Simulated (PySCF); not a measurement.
Job file and geometry (Å, from PBE0-D3(BJ)/def2-SVP) of an NMR shielding run on SMILES C1[C@]2(CC)C[C@@]1(B(O)O)C2, C$_{7}$H$_{13}$BO$_{2}$, GIAO PBE0/pcSseg-1 NMR shielding, non-relativistic, gas phase in PySCF 2.14.0, density-fitted response routines; density fitting, a coarse starting grid and PySCF grid level 2 are the driver's defaults:

```
$ OMP_NUM_THREADS=1 python probes_run.py task.json out

{"job": {"kind": "nmr", "xc": "PBE0", "basis": "pcSseg-1"}, "charge": 0, "multiplicity": 1}
C     -2.739792     0.691850    -1.156662
C     -2.167002     0.567258     0.246519
C     -0.707079     0.204264     0.255037
C      0.189656    -0.020453     1.492946
C      1.132131    -0.253190     0.278204
B      2.647991    -0.664270     0.263567
O      3.368248    -0.492723    -0.874056
O      3.270196    -1.211249     1.350610
C      0.471615     1.001310    -0.355273
C     -0.046181    -1.057285    -0.350584
H     -2.215176     1.470329    -1.732744
H     -3.808427     0.953668    -1.137224
H     -2.637842    -0.253191    -1.712715
H     -2.296507     1.515924     0.796292
H     -2.723302    -0.196465     0.817726
H      0.397663     0.865095     2.117249
H     -0.052022    -0.899842     2.115651
H      4.275822    -0.798066    -0.764836
H      2.679185    -1.278887     2.106299
H      0.710365     1.969016     0.116129
H      0.516427     1.069536    -1.453498
H     -0.291063    -2.021245     0.126423
H     -0.039810    -1.143393    -1.448718
```

**Question.** Write the output of this run.

**Answer.** 
```
coarse grid: 18920 points
cycle   1  E = -449.1101248707  dE =  1.495e+00  |g| = 8.970e-01  |ddm| = 4.240e+00
cycle   2  E = -448.9987882690  dE =  1.113e-01  |g| = 1.210e+00  |ddm| = 1.468e+00
cycle   3  E = -449.2661822845  dE = -2.674e-01  |g| = 8.028e-02  |ddm| = 8.525e-01
cycle   4  E = -449.2672938602  dE = -1.112e-03  |g| = 3.749e-02  |ddm| = 9.477e-02
cycle   5  E = -449.2676078869  dE = -3.140e-04  |g| = 8.638e-03  |ddm| = 3.845e-02
cycle   6  E = -449.2676225595  dE = -1.467e-05  |g| = 2.645e-03  |ddm| = 9.799e-03
cycle   7  E = -449.2676240430  dE = -1.483e-06  |g| = 5.640e-04  |ddm| = 2.297e-03
final grid: 181920 points
cycle   8  E = -449.3456622943  dE = -6.189e-05  |g| = 1.106e-02  |ddm| = 5.120e-02
cycle   9  E = -449.3456385550  dE =  2.374e-05  |g| = 1.532e-02  |ddm| = 2.211e-02
cycle  10  E = -449.3456908478  dE = -5.229e-05  |g| = 1.121e-03  |ddm| = 1.292e-02
cycle  11  E = -449.3456911043  dE = -2.565e-07  |g| = 2.602e-04  |ddm| = 1.027e-03
cycle  12  E = -449.3456911174  dE = -1.310e-08  |g| = 8.547e-05  |ddm| = 2.440e-04
cycle  13  E = -449.3456911187  dE = -1.252e-09  |g| = 3.084e-05  |ddm| = 7.945e-05
cycle  14  E = -449.3456911188  dE = -1.681e-10  |g| = 5.462e-06  |ddm| = 2.308e-05
converged SCF energy = -449.3456911188

GIAO shielding tensors (ppm)
atom      isotropic    diamagn.    paramagn.     s11        s22        s33       span
  0 C      172.874     245.871     -72.996    166.280    167.883    184.460     18.179
  1 C      155.653     242.623     -86.970    146.566    147.563    172.831     26.265
  2 C      140.289     253.465    -113.176    120.158    123.800    176.910     56.752
  3 C      133.913     255.935    -122.022    123.377    129.412    148.950     25.573
  4 C      158.916     261.171    -102.256    144.515    153.222    179.010     34.496
  5 B       72.418     194.857    -122.439     56.779     66.833     93.641     36.862
  6 O      220.111     384.718    -164.608    115.740    261.215    283.378    167.638
  7 O      208.961     387.036    -178.075     91.828    262.043    273.012    181.184
  8 C      134.084     250.448    -116.364    124.849    126.517    150.888     26.039
  9 C      131.874     250.947    -119.074    121.261    125.596    148.763     27.502
 10 H       30.379      29.666       0.713     25.750     29.575     35.812     10.061
 11 H       30.272      26.358       3.915     25.599     27.156     38.062     12.463
 12 H       30.417      29.751       0.665     25.820     29.663     35.767      9.947
 13 H       29.971      29.811       0.160     25.003     29.452     35.457     10.454
 14 H       29.991      29.889       0.102     24.930     29.574     35.469     10.539
 15 H       29.948      34.325      -4.377     26.890     27.417     35.536      8.646
 16 H       29.992      34.877      -4.885     27.121     27.512     35.344      8.223
 17 H       27.636      27.276       0.360     21.544     23.291     38.074     16.530
 18 H       27.475      33.312      -5.837     20.485     27.271     34.669     14.184
 19 H       30.018      33.372      -3.354     26.718     27.521     35.814      9.096
 20 H       29.465      33.323      -3.858     26.271     27.760     34.364      8.094
 21 H       30.044      33.722      -3.678     26.619     27.877     35.636      9.017
 22 H       29.517      33.385      -3.867     26.511     27.611     34.430      7.919
```

Size and cost of the density-fitted run: 235 basis functions, 40 s wall time on 1 thread of an Arm Neoverse V2, shared host; peak memory 1.2 GiB.
